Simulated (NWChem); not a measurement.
Molecule: CH$_{3}$BO; SMILES of its parts B.[C-]#[O+]

```xyz
6

B      0.0000     0.0000    -1.3256
H     -0.2601    -1.1571    -1.6500
H     -0.8720     0.8038    -1.6500
H      1.1321     0.3533    -1.6500
O      0.0000     0.0000     1.3351
C      0.0000     0.0000     0.1865
```
Atoms are numbered in this order, from 1.

Program: NWChem. Pople sets run with spherical d functions. STO-3G and 3-21G are far too small for this property and stand as cheap habits. Geometry: optimised at PBE-D3(BJ)/def2-SVP. Vertical excitations in the gas phase; the lowest state need not have the same character in each row.

```json
[
 {"level": "PBE/3-21G, TDA", "basis functions": "33", "lowest excitation, singlet (eV)": "5.68", "oscillator strength of that lowest state": "0.000", "orbital gap (eV)": "5.68", "relative time": "1"},
 {"level": "PBE/6-31G*, TDA", "basis functions": "48", "lowest excitation, singlet (eV)": "5.68", "oscillator strength of that lowest state": "0.000", "orbital gap (eV)": "5.67", "relative time": "2"},
 {"level": "PBE/6-31+G*, TDA", "basis functions": "60", "lowest excitation, singlet (eV)": "5.63", "oscillator strength of that lowest state": "0.000", "orbital gap (eV)": "5.63", "relative time": "4"},
 {"level": "PBE/def2-SVP, TDA", "basis functions": "57", "lowest excitation, singlet (eV)": "5.62", "oscillator strength of that lowest state": "0.000", "orbital gap (eV)": "5.62", "relative time": "3"},
 {"level": "PBE/def2-SVPD, TDA", "basis functions": "87", "lowest excitation, singlet (eV)": "5.58", "oscillator strength of that lowest state": "0.000", "orbital gap (eV)": "5.58", "relative time": "7"},
 {"level": "PBE/def2-TZVP, TDA", "basis functions": "111", "lowest excitation, singlet (eV)": "5.64", "oscillator strength of that lowest state": "0.000", "orbital gap (eV)": "5.64", "relative time": "20"},
 {"level": "PBE/aug-cc-pVDZ, TDA", "basis functions": "96", "lowest excitation, singlet (eV)": "5.62", "oscillator strength of that lowest state": "0.000", "orbital gap (eV)": "5.62", "relative time": "10"},
 {"level": "PBE/def2-TZVPD, TDA", "basis functions": "141", "lowest excitation, singlet (eV)": "5.63", "oscillator strength of that lowest state": "0.000", "orbital gap (eV)": "5.63", "relative time": "40"}
]
```

Times are rough ratios from one shared machine.
